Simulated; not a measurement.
`S[SiH2][GeH3]` + `C#[C][In]([F])[Cl]` → `[F][In]([Cl])[GeH3]` + `C#C[SiH2]S` at 500 K and 1 bar (redistribution).

Gas-phase electronic energies from the program, PBE0-D4/def2-TZVP geometries. CBS: MP2 limit from def2 TZ/QZ plus the TZ coupled-cluster correction, frozen cores. Elements past krypton have def2 core potentials. For Ge, In outer-core shells are correlated without core-valence functions, which leaves a few kJ/mol of doubt a bond. Scalar relativity is left out up to krypton. One conformer a species, not always the lowest.

```csv
species,CCSD(T)/CBS energy (Eh),H − E (kJ/mol),S (J/(mol·K))
`S[SiH2][GeH3]`,-2766.59259,175.9,410.3
`C#[C][In]([F])[Cl]`,-826.10583,97.1,418.1
`[F][In]([Cl])[GeH3]`,-2827.39267,113.9,457.1
`C#C[SiH2]S`,-765.33192,160.8,380.6
```

H − E and S are ideal-gas, rigid-rotor, harmonic terms from PBE0-D4/def2-TZVP, for one conformer and one mirror image of each species. 1 Eh = 2625.50 kJ/mol, R = 8.31446 J/(mol·K).

**Question.** By hand: ΔE, ΔH, ΔS and ΔG.

**Answer.** ΔE = (-2827.39267) + (-765.33192) − (-2766.59259) − (-826.10583) = -0.02617 Eh = -68.7 kJ/mol. Δ(H − E) = 113.9 + 160.8 − 175.9 − 97.1 = 1.7, so ΔH = -67.0 kJ/mol. ΔS = 457.1 + 380.6 − 410.3 − 418.1 = 9.3 J/(mol·K). ΔG = -67.0 − 500 × (9.3)/1000 = -71.7 kJ/mol.

**Question.** By hand: the equilibrium constant, and the temperature at which ΔG would vanish if ΔH and ΔS stayed fixed.

**Answer.** log₁₀ K = −ΔG/(RT ln 10) = 7.5. ΔH and −TΔS have one sign here, so there is no such temperature.

The number of gas molecules stays the same, so ΔS is small and ΔH decides. A doubt of 5 kJ/mol in ΔE shifts log₁₀ K by 0.5 here. Other conformers and mirror images would add mixing entropy, several J/(mol·K) or more a flexible species. Modes under 60 cm⁻¹, often nearly free rotors, make the harmonic entropy too high. These are equilibria of isolated gas molecules and say nothing of rates. Largest T1 diagnostic: 0.015 (customary marks: 0.02 for closed shells, 0.045 for open ones).

ΔS is within the doubt of such terms, so its sign, and with it that verdict, could turn.

Wall-clock times of runs on species here (6 to 9 atoms): PBE0-D4/def2-TZVP relaxation (4 runs), 22 to 76 s each; PBE0-D4/def2-TZVP vibrational analysis (4 runs), 89 s to 4.4 min each. They ran on 2 to 4 threads of Arm Neoverse N1 or Arm Neoverse V1 (where recorded). Some hosts were shared, and the program was a development build.
